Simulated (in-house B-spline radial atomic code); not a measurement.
## Solving the quasi-particle equation for 6p up of Pa⁸⁺

Configuration [Xe] 4f14 5d10 6s2 6p3, highest spin, start Hartree-Fock; correlation leaves out the 11 deepest shells, empty levels kept to 54000 hartree. Computed with a B-spline radial code for spherical atoms: all electrons, scalar-relativistic (spin-free one-electron X2C), finite nucleus, each spin shell either full or empty, empty states to l = 9 with an (l + 1/2)⁻⁴ tail; G0W0 by contour deformation at full frequency.

Spin-orbit coupling, left out, splits p levels strongly here.

Spin-orbit coupling splits this shell strongly; the level is its average.

At the mean-field level ε = -117.837 eV the matrix elements are Σx = -30.093 eV, v_xc = -30.093 eV and Σc(ε) = -0.931 eV, and the slope of the correlation self-energy is dΣc/dω = -0.0243. The quasi-particle energy solves E = ε + Σx − v_xc + Σc(E).

Q: What does the linearised equation give?

A: Z = 1/(1 − dΣc/dω) = 1/1.0243 = 0.9763. The first-order shift is Σx − v_xc + Σc(ε) = -30.093 − (-30.093) + (-0.931) = -0.931 eV, so E ≈ ε + Z × shift = -117.837 + 0.9763 × (-0.931) = -118.746 eV.

Q: How does that compare with the full solution and with static screening?

A: Solving the equation at full frequency dependence gives E = -118.746 eV, where Σc = -0.909 eV and the weight is 0.976; the linearised value is off by 0 meV. Leaving Z out would give -118.768 eV. Static COHSEX puts -2.603 eV in place of Σc and gives -120.440 eV, 1.69 eV deeper.

Cost: the calculation behind this needed 3 s (wall time) on one thread of Arm Neoverse N1. The host was shared, so the time is rough.
